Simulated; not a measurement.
Harmonic frequencies (cm⁻¹) at PBE0-D4/def2-TZVP from the program: 82, 84, 134, 144, 159, 303, 332, 376, 452, 480, 586, 664, 725, 754, 782, 834, 879, 880, 895, 1279, 1446, 1449, 2148, 2159, 2169, 2231, 2324, 3056, 3144, 3149.

Task: Which molecule is it?
A. `[GeH3][NH]C1=C[SiH2]1`
B. `C[SiH]([GeH3])C#N`
C. `CBC[SeH]`
D. `C/C=[C](\N)[AlH2]`

Result: B.

Wall-clock times of runs on species here: PBE0-D4/def2-TZVP vibrational analysis (4 runs), 2 to 5.5 min each. They ran on 4 threads of Arm Neoverse V2 (where recorded). Some shared hosts; development build.
